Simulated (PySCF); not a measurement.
**How the method moves the HOMO and LUMO of `C[Si](C)(Cl)[Si](C)(Cl)Cl`**

Compound: C₃H₉Cl₃Si₂.
Atom-mapped SMILES: `[CH3:1][Si:2]([CH3:3])([Cl:4])[Si:5]([CH3:6])([Cl:7])[Cl:8]` (hydrogens: H9, H10, H11 on C1; H12, H13, H14 on C3; H15, H16, H17 on C6)

Geometry (PBE0-D3(BJ)/def2-SVP, Å), atoms numbered from 1 in this order:
```
atom  x, y, z in Å
C1    -1.5268    1.4943   -0.1725
Si2   -0.8488   -0.1930    0.2607
C3    -1.7768   -1.5858   -0.5635
Cl4   -0.9442   -0.4383    2.3394
Si5    1.4204   -0.3191   -0.2641
C6     2.5792    0.6608    0.8092
Cl7    1.5755    0.3410   -2.2376
Cl8    1.9963   -2.3152   -0.2163
H9    -0.9948    2.2864    0.3752
H10   -2.5975    1.5625    0.0746
H11   -1.4006    1.6745   -1.2519
H12   -1.7316   -1.4616   -1.6573
H13   -1.3230   -2.5540   -0.3062
H14   -2.8330   -1.5940   -0.2532
H15    2.3775    1.7372    0.6994
H16    3.6274    0.4647    0.5392
H17    2.4198    0.3766    1.8609
```

Basis pcSseg-1 throughout (PySCF), one geometry. Geometry: PBE0-D3(BJ)/def2-SVP, one conformer, isolated molecule.

How do the orbital energies, the gap and the dipole change with the method?

```
 method                    kind  HOMO (eV)  LUMO (eV)  gap (eV)  μ (D)  SCF cycles
   BLYP                     GGA      -6.49      -0.96      5.53   1.85          13
    PBE                     GGA      -6.63      -1.19      5.45   1.90          14
   OPBE                     GGA      -6.65      -1.10      5.55   1.94          14
    KT2                     GGA      -6.74      -1.36      5.38   1.90          14
    LDA                     LDA      -6.74      -1.44      5.30   1.96          13
   BP86                     GGA      -6.75      -1.29      5.46   1.93          14
   PBE0           global hybrid      -7.87      -0.36      7.50   1.99          12
wB97X-D  range-separated hybrid      -9.69       1.34     11.04   2.02          13
```

The HOMO spans 3.20 eV, from BLYP down to wB97X-D, and the gap runs from 5.30 eV (LDA) to 11.04 eV (wB97X-D). The dipole ranges from 1.85 D (BLYP) to 2.02 D (wB97X-D). This basis has no diffuse functions.

The vertical ΔSCF ionisation energy at PBE0/def2-SVPD is 9.41 eV; −ε(HOMO) comes closest to it with wB97X-D (9.69 eV).

Timing: 9 timed runs behind this (inputs of 17 atoms) needed 32 s to 5.8 min of wall time each (median 51 s), on one thread (processor not recorded). For example: LDA/pcSseg-1 NMR shielding, 32 s; BLYP/pcSseg-1 NMR shielding, 48 s; BP86/pcSseg-1 NMR shielding, 51 s; KT2/pcSseg-1 NMR shielding, 52 s; wB97X-D/pcSseg-1 NMR shielding, 55 s; TDDFT PBE0/def2-SVPD, 5.8 min. The times give a sense of scale, and aren't a controlled comparison.
